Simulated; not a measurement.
Species: C2H2ClF, charge 0, singlet. C2H2ClF ((Z)-1-chloro-2-fluoroethene, SMILES F/C=C\Cl).
B3LYP-D3(BJ)/def2-TZVP minimum from the program:
```xyz
6

F     -1.7752     0.2382    -0.0581
C     -1.0067    -0.8329     0.1643
C      0.3143    -0.7877     0.1622
Cl     1.2240     0.6469    -0.1252
H     -1.5702    -1.7379     0.3456
H      0.8929    -1.6792     0.3469
```

Atomisation energy term by term, kcal/mol (programs: the program). Open shells are spin-unrestricted; no spin-orbit coupling. Correlated methods leave the cores frozen. Rows without X2C or -DK are non-relativistic. CBS(X,Y): correlation extrapolated as X^-3, Hartree-Fock from the larger set (Q,5: extrapolated as (X+1)exp(-9√X)). A bracket is a step between two methods taken in the basis named. '+ core + X2C': CCSD(T) terms for core correlation (cc-pwCVTZ, 1s frozen past Ne) and scalar relativity (cc-pVTZ-DK). For partners of very few electrons the exact lower level stands in for a higher one.

```json
[
 {"term": "Hartree-Fock", "basis": "CBS(cc-pV(Q+d)Z,cc-pV(5+d)Z)", "kcal/mol": "385.56"},
 {"term": "CCSD correlation", "basis": "CBS(cc-pV(Q+d)Z,cc-pV(5+d)Z)", "kcal/mol": "149.15"},
 {"term": "(T)", "basis": "CBS(cc-pV(Q+d)Z,cc-pV(5+d)Z)", "kcal/mol": "13.48"},
 {"term": "CCSDT(Q) - CCSD(T)", "basis": "cc-pV(D+d)Z", "kcal/mol": "0.71"},
 {"term": "core correlation", "basis": "cc-pwCVTZ", "kcal/mol": "2.55"},
 {"term": "scalar relativity", "basis": "X2C, cc-pVTZ-DK", "kcal/mol": "-0.73"},
 {"term": "minus zero-point energy", "basis": "B3LYP-D3(BJ)/def2-TZVP, harmonic", "kcal/mol": "-22.30"},
 {"term": "sum: D0", "basis": "", "kcal/mol": "528.4"}
]
```
